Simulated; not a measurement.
Species: C$_{3}$H$_{4}$N$_{2}$, charge 0, singlet. C3H4N2 (SMILES [nH]1cncc1).
B3LYP-D3(BJ)/def2-TZVP minimum from the program:
```xyz
9

C     -0.8874    -0.7628     0.0372
C     -0.9742     0.5741    -0.2380
N      0.3184     1.0414    -0.1651
C      1.1165    -0.0185     0.1464
N      0.4190    -1.1204     0.2750
H     -1.6856    -1.4848     0.0778
H     -1.8048     1.2162    -0.4712
H      0.6159     1.9898    -0.3144
H      2.1839     0.0749     0.2645
```
Charge 0, spin multiplicity 1.

Atomisation energy term by term, kcal/mol (programs: the program). Radicals and triplets start from unrestricted determinants; spin-orbit coupling is neglected. Cores are frozen in correlated methods. Rows without X2C or -DK are non-relativistic. CBS(X,Y): correlation extrapolated as X^-3, Hartree-Fock from the larger set. A bracket is a step between two methods taken in the basis named. '+ core + X2C': CCSD(T) terms for core correlation (cc-pwCVTZ) and scalar relativity (cc-pVTZ-DK). For partners of very few electrons the exact lower level stands in for a higher one.

| term | basis | kcal/mol |
|---|---|---|
| Hartree-Fock | cc-pVQZ | 642.04 |
| CCSD correlation | CBS(cc-pVTZ,cc-pVQZ) | 280.58 |
| (T) | CBS(cc-pVTZ,cc-pVQZ) | 24.19 |
| CCSDT(Q) - CCSD(T) | cc-pVDZ | 0.90 |
| core correlation | cc-pwCVTZ | 4.83 |
| scalar relativity | X2C, cc-pVTZ-DK | -0.98 |
| minus zero-point energy | B3LYP-D3(BJ)/def2-TZVP, harmonic | -44.54 |
| sum: D0 |  | 907.0 |
